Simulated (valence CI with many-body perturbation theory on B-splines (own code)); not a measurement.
## Rg80+: fill in the table

Calculated by relativistic CI+MBPT: three valence electrons over a frozen Dirac-Fock core [Ar] 3d10, radial functions for each j: 11 s, 11 p, 9 d, 7 f, 5 g, 2 h, 1 i, with the one-electron correlation potential Σ1, the two-electron term Σ2, the three-electron term Σ3, Breit, model QED; selected CI, second order for the rest (own B-spline code, finite nucleus).

The last digits are not significant, and no measured levels were compared; by estimate large intervals hold to a few tenths of a per cent, small ones and those within an open d or f shell to about a per cent. The start configuration was taken from a lighter ion of the sequence.

```
                     Level  E (× 10³ cm⁻¹)
        (4s^2 4p1/2) J=1/2            0.00
        (4s 4p1/2^2) J=1/2          1677.8
        (4s^2 4p3/2) J=3/2          7374.0
(4s 4p1/2 4p3/2) J=3/2 [a]          8838.6
    (4s 4p1/2 4p3/2) J=5/2               ?
(4s 4p1/2 4p3/2) J=3/2 [b]               ?
    (4s 4p1/2 4p3/2) J=1/2          9149.3
        (4s^2 4d3/2) J=3/2          9830.2
     (4p1/2^2 4p3/2) J=3/2           10795
        (4s^2 4d5/2) J=5/2           11138
(4s 4p1/2 4d3/2) J=3/2 [a]               ?
    (4s 4p1/2 4d3/2) J=5/2               ?
    (4s 4p1/2 4d3/2) J=1/2           11482
(4s 4p1/2 4d3/2) J=3/2 [b]           11523
(4s 4p1/2 4d5/2) J=5/2 [a]           12617
    (4s 4p1/2 4d5/2) J=7/2           12722
(4s 4p1/2 4d5/2) J=5/2 [b]               ?
    (4s 4p1/2 4d5/2) J=3/2           12823
     (4p1/2^2 4d3/2) J=3/2           13082
        (4s^2 4f5/2) J=5/2               ?
```

Levels are named by their leading jj configuration (3d3/2^4 stands for four electrons in 3d with j = 3/2), which in mixed levels can hold well under half, so a name can repeat and another be missing. Letters in brackets count levels of one name in rising energy.

(1) The levels stand in rising order. What does the calculation give for the missing energies?

Results:

(1) (4s 4p1/2 4p3/2) J=5/2 8968.0; (4s 4p1/2 4p3/2) J=3/2 [b] 9123.7; (4s 4p1/2 4d3/2) J=3/2 [a] 11168; (4s 4p1/2 4d3/2) J=5/2 11296; (4s 4p1/2 4d5/2) J=5/2 [b] 12803; (4s^2 4f5/2) J=5/2 13581.

Cost: the calculation behind this took 2 min on one thread of Arm Neoverse V1. The host was shared with other jobs.
